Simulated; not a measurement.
Reaction (substitution at a C–Ge bond): `C=[CH][GeH3]` + `O[SiH2][SiH3]` → `C=CO[SiH2][SiH3]` + GeH₄

Gas-phase electronic energies from the program, PBE0-D4/def2-TZVP geometries. CCSD(T)/CBS is the MP2 limit (def2-TZVPP, def2-QZVPP) plus CCSD(T) − MP2 in def2-TZVPP, frozen cores. Functionals use def2-TZVPP. B3LYP here is the variant with VWN-RPA as its local correlation; programs differ in this. HSE06 is defined as in plane-wave codes. For Ge outer-core shells are correlated without core-valence functions, which leaves a few kJ/mol of doubt a bond. Scalar relativity is left out up to krypton. Each species was taken in one conformer, which may not be the lowest.

```csv
level,ΔE (kcal/mol),difference from CCSD(T)/CBS
LDA (SPW92),6.4,-6.0
PBE-D4,8.6,-3.8
revPBE-D4,8.6,-3.8
BLYP-D4,8.0,-4.4
r2SCAN-D4,9.0,-3.4
B97M-V,8.3,-4.1
PBE0-D4,9.4,-3.0
r2SCANh-D4,9.3,-3.1
r2SCAN0-D4,9.6,-2.8
HSE06-D4,9.4,-3.0
BHLYP-D4,9.2,-3.2
CAM-B3LYP-D4,8.1,-4.3
ωB97X-V,9.4,-3.0
ωB97M-V,10.1,-2.3
B2PLYP,10.4,-2.0
PBE-QIDH,11.2,-1.2
PBE,9.0,-3.4
revPBE,9.6,-2.8
PBE0,9.7,-2.7
B3LYP,9.0,-3.4
r2SCANh,9.5,-2.9
r2SCAN0,9.9,-2.5
HSE06,9.7,-2.7
BHLYP,9.4,-3.0
CAM-B3LYP,8.5,-3.9
LC-ωPBE,9.9,-2.5
RPA@PBE/def2-TZVPP,10.8,-1.6
HF/def2-SVP,6.4,-6.0
MP2/def2-SVP,7.6,-4.8
CCSD/def2-SVP,6.4,-6.0
CCSD(T)/def2-SVP,6.2,-6.2
HF/def2-TZVPP,9.6,-2.8
MP2/def2-TZVPP,13.0,0.6
SCS-MP2/def2-TZVPP,12.2,-0.2
CCSD/def2-TZVPP,11.8,-0.6
HF/def2-QZVPP,9.3,-3.1
MP2/def2-QZVPP,13.3,0.9
SCS-MP2/def2-QZVPP,12.5,0.1
HF/CBS(def2),9.3,-3.1
MP2/CBS(def2),13.7,1.3
CCSD(T)/CBS,12.4,0
```

What do rigid-rotor, harmonic-oscillator terms from PBE0-D4/def2-TZVP frequencies (298.15 K, 1 bar) make of the CCSD(T)/CBS value? (Best estimate.)

The calculation gave: ΔZPE = -1.5 kcal/mol, ΔH = +11.1 kcal/mol, ΔS = -18 J/(mol·K), ΔG = +12.4 kcal/mol. Modes under 50 cm⁻¹ make the entropy rough.

Largest T1 diagnostic among the species: 0.013.

At CCSD(T), def2-SVP lies −6.2 kcal/mol from the extrapolated value and def2-TZVPP −0.7 kcal/mol. In def2-TZVPP, CCSD(T) changes the Hartree–Fock value by +2.0 kcal/mol (the triples alone add −0.1 kcal/mol) and MP2 changes it by +3.4 kcal/mol.

CCSD(T)/CBS has its own doubt, a few kJ/mol and more with outer-core shells, so smaller differences from it don't rank the levels.

Wall-clock times of runs on species here (5 to 13 atoms): revPBE-D4/def2-TZVPP single point (4 runs), 0.65 to 2.7 s each; BHLYP-D4/def2-TZVPP single point (4 runs), 0.75 to 4.3 s each; B3LYP-D4/def2-TZVPP single point (4 runs), 0.95 to 6.5 s each; r2SCANh-D4/def2-TZVPP single point (4 runs), 1.2 to 7 s each; PBE0-D4/def2-TZVP relaxation (4 runs), 2.5 to 73 s each; PBE0-D4/def2-TZVP vibrational analysis (4 runs), 17 s to 3.8 min each. They ran on 2 to 4 threads of AMD EPYC 7R13 or Arm Neoverse V1 (where recorded). Some hosts were shared with other jobs. The program was a development build.
